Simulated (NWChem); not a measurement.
Molecule: GaH₅S; SMILES of its parts S.[GaH3]

```xyz
7

Ga     0.0000    -0.9262     0.0146
H      1.3748    -1.0786     0.7783
H     -1.3573    -1.0828     0.8080
H     -0.0168    -1.0580    -1.5632
S     -0.0002     1.7515     0.0741
H      0.9828     1.9521    -0.8282
H     -0.9785     1.9545    -0.8328
```
Atoms are numbered in this order, from 1.

Results from NWChem. Pople sets run with spherical d functions. Geometry: optimised at B3LYP/6-31G* (spherical d). Ions are spin-unrestricted doublets at the neutral geometry; other ion states weren't tried. Functional: LC-ωPBE (HJS hole) with 6-31G*; rows give the range parameter ω in 1/bohr.

For range parameter (1/bohr) 0.10:

```
Property                               Result
-------------------------------------  ------
vertical ionisation energy, ΔSCF (eV)   10.00
−ε(HOMO) (eV)                            8.11
```

### Question
How do the values read with range parameter (1/bohr) 0.60 instead?

### Answer
The vertical ionisation energy, ΔSCF (eV) is 10.79 and the −ε(HOMO) (eV) comes out as 11.36.
